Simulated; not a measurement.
Ionisation ladder of krypton, from Kr I to Kr XXII. Each ion is in the ground configuration listed by NIST, and IE = E(next ion) - E(this ion). Method: scalar-relativistic Kohn-Sham, BLYP, spin-polarised, spherical densities, finite nucleus; open shells are filled with parallel spins first; Fermi nuclear charge, rms radius 4.1884 fm; computed with a radial shooting solver on a logarithmic mesh with Libxc functionals.

species       configuration  E (hartree)  IE, Delta-SCF (eV)  -e(HOMO) (eV)     HOMO  IE, NIST (eV)       kind  error (eV)
Kr I                   [Kr]  -2790.68962              13.924          9.093       4p         14.000       exp.      -0.076
Kr II     [Ar] 3d10 4s2 4p5  -2790.17792              24.286         18.949  4p down         24.360       exp.      -0.074
Kr III    [Ar] 3d10 4s2 4p4  -2789.28544              35.496         29.770  4p down          35.84       exp.      -0.342
Kr IV     [Ar] 3d10 4s2 4p3  -2787.98099              50.826         44.381    4p up           50.9       exp.      -0.024
Kr V      [Ar] 3d10 4s2 4p2  -2786.11315              64.108         57.391    4p up           64.7  semi-emp.      -0.582
Kr VI     [Ar] 3d10 4s2 4p1  -2783.75723              77.785         70.917    4p up           78.5  semi-emp.      -0.705
Kr VII        [Ar] 3d10 4s2  -2780.89867              110.09         102.50       4s         109.13     theory        +1.0
Kr VIII       [Ar] 3d10 4s1  -2776.85288              127.73         119.77    4s up         125.80       exp.        +1.9
Kr IX             [Ar] 3d10  -2772.15883              233.06         215.11       3d            233  semi-emp.        +0.1
Kr X               [Ar] 3d9  -2763.59416              270.17         251.38  3d down            268     theory        +2.2
Kr XI              [Ar] 3d8  -2753.66561              308.92         289.33  3d down            308     theory        +0.9
Kr XII             [Ar] 3d7  -2742.31319              349.20         328.86  3d down            350     theory        -0.8
Kr XIII            [Ar] 3d6  -2729.48042              390.91         369.89  3d down            391     theory        -0.1
Kr XIV             [Ar] 3d5  -2715.11457              446.98         424.42    3d up            446     theory        +1.0
Kr XV              [Ar] 3d4  -2698.68840              493.21         469.93    3d up            492     theory        +1.2
Kr XVI             [Ar] 3d3  -2680.56317              540.86         516.89    3d up            540     theory        +0.9
Kr XVII            [Ar] 3d2  -2660.68707              589.82         565.21    3d up            591     theory        -1.2
Kr XVIII           [Ar] 3d1  -2639.01151              640.00         614.81    3d up            640     theory        0.0
Kr XIX                 [Ar]  -2615.49198              789.44         766.30       3p         785.32  semi-emp.        +4.1
Kr XX          [Ne] 3s2 3p5  -2586.48069              836.17         812.98  3p down            832  semi-emp.        +4.6
Kr XXI         [Ne] 3s2 3p4  -2555.75186              882.80         859.72  3p down            883  semi-emp.        0.0
Kr XXII        [Ne] 3s2 3p3  -2523.30947              945.11         920.48    3p up            945  semi-emp.        +0.1

Reference values: NIST Atomic Spectra Database (exp. = measured, semi-emp. = semi-empirical, theory = theoretical value adopted there). Errors are taken from the NIST values before rounding. The ionisation energy per charge of the ion left behind rises most, in proportion, at Kr IX ([Ar] 3d10), from 15.966 to 25.895 eV. Against the entries that are not theoretical the mean signed error is -0.1 % and the largest +1.5 %. Open shells are spherical and high-spin; term and fine-structure splittings are not resolved.

Timing: 23 timed runs behind this needed 0.11 to 0.21 s of wall time each (median 0.15 s), on one thread (processor not recorded).
